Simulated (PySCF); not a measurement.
An unknown shows these calculated signals:

¹H NMR (400 MHz, computed): δ 8.35 (m, 1H), 7.98 (m, 1H), 4.15 (s, 3H).

¹³C{¹H} NMR (computed): δ 168.3 (C), 164.4 (C), 159.7 (CH), 151.4 (C), 130.3 (C), 130.2 (CH), 54.2 (CH3).

[PySCF 2.14: GFN2-xTB geometry; PBE0/pcSseg-1 with gauge-including orbitals; fast rotation and ring inversion assumed for equivalent nuclei; a single conformation; non-relativistic Hamiltonian; gas phase]

Referencing at the same level of theory: TMS for ¹H (σ = 31.72 ppm), ¹³C (σ = 186.93 ppm).

**Question.** Which of these does the molecule contain: a methoxy group, an amide, a benzene ring, a ketone, an ester, a heteroaromatic ring?

**Answer.** 
- A methoxy group: yes (δC 54.2; δH 4.15 (s)).
- An amide: no.
- A benzene ring: no.
- A ketone: no.
- An ester: yes (δC 168.3).
- A heteroaromatic ring: yes.

The data belong to `COC(=O)c1coc(C(=O)Cl)c1`, C7H5ClO4; they needn't prove each group on their own.

Carbon signals by region: 2 in the far downfield region (above 160 ppm), 4 in the sp2 and nitrile region (100–160 ppm), 1 at 50–100 ppm. Above 160 ppm: 168.3, ester carbonyl carbon, 164.4, carbonyl carbon.

Carbons that carry Cl, above all several Cl atoms, come out too deshielded, partly because spin–orbit coupling is missing. Shifts are as computed. Against solution values, carbons near 30 ppm lie about +3 ppm off and those near 130 ppm about +5 ppm; carbons on Cl a further +6 ppm. Of 1211 compounds with measured shifts, 218 miss one by over three times the rms of a fit or turn the order of signals round; such compounds aren't used in these exercises. Multiplicities follow the n + 1 count of equivalent neighbours, as no J values were calculated; m marks all less simple cases, F and P coupling included.

Run time: the PBE0/pcSseg-1 NMR shielding run behind this (17 atoms in its input) needed 43 s on one thread of Intel Xeon Platinum 8488C, with a peak memory of 1 GiB. The host was shared with other jobs, which can slow a run.
